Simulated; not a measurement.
The numbers below are computed, except where a source is named.
Species: Dy17+. Configuration: [Kr] 4d10 4f3.

Level of theory: scalar-relativistic Kohn-Sham, exchange-only LDA, spin-polarised, spherical densities, point nucleus; open shells are filled with parallel spins first (spin-orbit coupling, left out, can overturn this in heavy ions) (a radial shooting solver on a logarithmic mesh with Libxc functionals).

Energy parts (hartree):
part                   energy
total             -12045.7704
kinetic            13006.1874
electron-nucleus  -28751.6183
Hartree             3934.1966
exchange            -234.5360

Orbitals (lengths in bohr, moments of r in powers of bohr; <r^-3> diverges for s and p1/2; r(max) is where P^2 peaks):
| orbital | occ. | eigenvalue (hartree) | <r^2> | <r^-3> | r(max) |
|---|---|---|---|---|---|
| 1s down | 1 | -1985.024 | 0.0006101 | - | 0.01339 |
| 1s up | 1 | -1985.024 | 0.0006101 | - | 0.01339 |
| 2s up | 1 | -342.9278 | 0.009534 | - | 0.07610 |
| 2s down | 1 | -342.9247 | 0.009533 | - | 0.07610 |
| 2p up | 3 | -306.0486 | 0.007714 | 12790 | 0.06170 |
| 2p down | 3 | -306.0465 | 0.007714 | 12790 | 0.06170 |
| 3s up | 1 | -87.95573 | 0.06291 | - | 0.2157 |
| 3s down | 1 | -87.87432 | 0.06284 | - | 0.2156 |
| 3p up | 3 | -76.63310 | 0.06313 | 2723 | 0.2119 |
| 3p down | 3 | -76.55239 | 0.06305 | 2727 | 0.2118 |
| 3d up | 5 | -62.03922 | 0.05280 | 364.3 | 0.1730 |
| 3d down | 5 | -61.97643 | 0.05269 | 365.0 | 0.1729 |
| 4s up | 1 | -28.67535 | 0.3012 | - | 0.4887 |
| 4s down | 1 | -28.52007 | 0.3015 | - | 0.4887 |
| 4p up | 3 | -24.82890 | 0.3328 | 664.8 | 0.5080 |
| 4p down | 3 | -24.67701 | 0.3332 | 663.2 | 0.5081 |
| 4d up | 5 | -19.58683 | 0.3713 | 79.07 | 0.5191 |
| 4d down | 5 | -19.43763 | 0.3720 | 78.79 | 0.5192 |
| 4f up | 3 | -13.75549 | 0.4089 | 15.04 | 0.4795 |
| 4f down | 0 | -13.60166 | 0.4113 | 15.00 | 0.4802 |

The highest occupied level is 4f up at -374.31 eV. For comparison, the ionisation energy in NIST's Atomic Spectra Database is 399 eV (theoretical). In exact Kohn-Sham theory the highest level is minus the ionisation energy, but local and semilocal functionals leave it too shallow, through self-interaction and a potential that decays too fast; potentials with the right tail come closer. Spin moment in Bohr magnetons: 3. The density falls to 0.001 e/bohr^3 at r = 1.64 bohr. Summed over all electrons, <r^2> = 8.642 bohr^2, which gives a Langevin (diamagnetic) susceptibility term of -6.84 x 10^-6 cm^3/mol.

Timing: the calculation behind this took 0.23 s on one thread (processor not recorded).
